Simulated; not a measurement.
Cm5+, 91 electrons, occupied as [Rn] 5f5. All-electron calculation, scalar-relativistic Kohn-Sham, SCAN, spin-polarised, spherical densities, finite nucleus; open shells are filled with parallel spins first (spin-orbit coupling, left out, can overturn this in heavy ions); meta-GGA in the generalised Kohn-Sham scheme; Fermi nuclear charge, rms radius 5.8153 fm. Program: a radial shooting solver on a logarithmic mesh with Libxc functionals.

Normalised radial functions P(r) = r R(r), r in bohr:

r	5d down
0.001673	0.0001
0.002231	0.0003
0.002999	0.0006
0.004	0.0013
0.005336	0.0027
0.007174	0.0059
0.009568	0.0122
0.01276	0.0247
0.01702	0.0489
0.02288	0.0946
0.03052	0.1694
0.04071	0.2803
0.05473	0.4179
0.073	0.5194
0.09736	0.4821
0.1299	0.2017
0.1746	-0.3070
0.2329	-0.7102
0.3106	-0.6001
0.4176	0.1517
0.5569	0.9989
0.7428	1.3143
0.9907	0.9915
1.332	0.4631
1.777	0.1410
2.369	0.0254
3.186	0.0020
4.249	0.0001

5d down: eigenvalue -179.56 eV, 2 radial nodes at r = 0.147, 0.398 bohr, <r> = 0.798 bohr, 90 % of the charge inside 1.16 bohr.

Empty levels of this run are not shown, since the potential may be unsettled where no density lies.

The run behind this needed 0.32 s (wall time) on one thread (processor not recorded).
